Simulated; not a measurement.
Hs6+, 102 electrons, occupied as [Rn] 5f14 6d2. All-electron calculation, Dirac Kohn-Sham, BLYP, spin-unpolarised, spherical densities, finite nucleus; open shells are shared between the two j in proportion to 2j + 1; Fermi nuclear charge, rms radius 5.97 fm (estimated from 0.836 A^(1/3) + 0.57 fm). Program: a radial shooting solver on a logarithmic mesh with Libxc functionals.

Unscreened Slater integrals over Kohn-Sham orbitals (hartree). Large and small components are both included.

| integral | value |
|---|---|
| F0(6d5/2,6d5/2) | 0.53418 |
| F2(6d5/2,6d5/2) | 0.29294 |
| F4(6d5/2,6d5/2) | 0.19980 |
| F0(6d5/2,6d3/2) | 0.54531 |
| F2(6d5/2,6d3/2) | 0.29811 |
| G2(6d5/2,6d3/2) | 0.29686 |
| G4(6d5/2,6d3/2) | 0.20249 |
| F0(6d5/2,6p3/2) | 0.59220 |
| F2(6d5/2,6p3/2) | 0.30623 |
| G1(6d5/2,6p3/2) | 0.35697 |
| G3(6d5/2,6p3/2) | 0.22696 |
| F0(6d5/2,5f7/2) | 0.65290 |
| F2(6d5/2,5f7/2) | 0.20979 |
| F4(6d5/2,5f7/2) | 0.10803 |
| G1(6d5/2,5f7/2) | 0.078514 |
| G3(6d5/2,5f7/2) | 0.069986 |
| G5(6d5/2,5f7/2) | 0.056280 |
| F0(6d3/2,6d3/2) | 0.55747 |
| F2(6d3/2,6d3/2) | 0.30512 |
| F0(6d3/2,6p3/2) | 0.60932 |
| F2(6d3/2,6p3/2) | 0.32155 |
| G1(6d3/2,6p3/2) | 0.38952 |
| G3(6d3/2,6p3/2) | 0.24695 |
| F0(6d3/2,5f7/2) | 0.67767 |
| F2(6d3/2,5f7/2) | 0.22788 |
| G3(6d3/2,5f7/2) | 0.081305 |
| G5(6d3/2,5f7/2) | 0.064685 |
| F0(6p3/2,6p3/2) | 0.68588 |
| F2(6p3/2,6p3/2) | 0.37868 |
| F0(6p3/2,5f7/2) | 0.80192 |
| F2(6p3/2,5f7/2) | 0.32388 |
| G2(6p3/2,5f7/2) | 0.15866 |
| G4(6p3/2,5f7/2) | 0.12614 |
| F0(5f7/2,5f7/2) | 1.1212 |
| F2(5f7/2,5f7/2) | 0.56905 |
| F4(5f7/2,5f7/2) | 0.37778 |
| F6(5f7/2,5f7/2) | 0.28001 |

The run behind this took 0.22 s on one thread (processor not recorded).
